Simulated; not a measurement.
Gd11+, 53 electrons, occupied as [Kr] 4d10 4f5 5s2. All-electron calculation, Dirac Kohn-Sham, PBE, spin-unpolarised, spherical densities, finite nucleus; open shells fill j = l - 1/2 first; Fermi nuclear charge, rms radius 5.1569 fm. Program: a radial shooting solver on a logarithmic mesh with Libxc functionals.

Unscreened Slater integrals over Kohn-Sham orbitals (hartree). Large and small components are both included. Empty in this configuration: 4f7/2.

integral,value
"F0(4f5/2,4f5/2)",1.2934
"F2(4f5/2,4f5/2)",0.64224
"F4(4f5/2,4f5/2)",0.40886
"F0(4f5/2,5s1/2)",0.90059
"G3(4f5/2,5s1/2)",0.14572
"F0(4f5/2,4d5/2)",1.3560
"F2(4f5/2,4d5/2)",0.67118
"F4(4f5/2,4d5/2)",0.43365
"G1(4f5/2,4d5/2)",0.78315
"G3(4f5/2,4d5/2)",0.50053
"G5(4f5/2,4d5/2)",0.35639
"F0(4f5/2,4d3/2)",1.3654
"F2(4f5/2,4d3/2)",0.67539
"G1(4f5/2,4d3/2)",0.79179
"G3(4f5/2,4d3/2)",0.50514
"F0(4f5/2,4f7/2)",1.2890
"F2(4f5/2,4f7/2)",0.64030
"F4(4f5/2,4f7/2)",0.40768
"G2(4f5/2,4f7/2)",0.63869
"G4(4f5/2,4f7/2)",0.40670
"G6(4f5/2,4f7/2)",0.29435
"F0(5s1/2,5s1/2)",0.76704
"F0(5s1/2,4d5/2)",0.92290
"G2(5s1/2,4d5/2)",0.10865
"F0(5s1/2,4d3/2)",0.92535
"G2(5s1/2,4d3/2)",0.10507
"F0(5s1/2,4f7/2)",0.89929
"G3(5s1/2,4f7/2)",0.14742
"F0(4d5/2,4d5/2)",1.4383
"F2(4d5/2,4d5/2)",0.73420
"F4(4d5/2,4d5/2)",0.49281
"F0(4d5/2,4d3/2)",1.4489
"F2(4d5/2,4d3/2)",0.73896
"G2(4d5/2,4d3/2)",0.73738
"G4(4d5/2,4d3/2)",0.49501
"F0(4d5/2,4f7/2)",1.3511
"F2(4d5/2,4f7/2)",0.66911
"F4(4d5/2,4f7/2)",0.43242
"G1(4d5/2,4f7/2)",0.78255
"G3(4d5/2,4f7/2)",0.49999
"G5(4d5/2,4f7/2)",0.35598
"F0(4d3/2,4d3/2)",1.4600
"F2(4d3/2,4d3/2)",0.74421
"F0(4d3/2,4f7/2)",1.3603
"F2(4d3/2,4f7/2)",0.67317
"G3(4d3/2,4f7/2)",0.50293
"G5(4d3/2,4f7/2)",0.35781
"F0(4f7/2,4f7/2)",1.2846
"F2(4f7/2,4f7/2)",0.63842
"F4(4f7/2,4f7/2)",0.40654
"F6(4f7/2,4f7/2)",0.29423

The calculation behind this took 0.14 s (wall time) on one thread (processor not recorded).
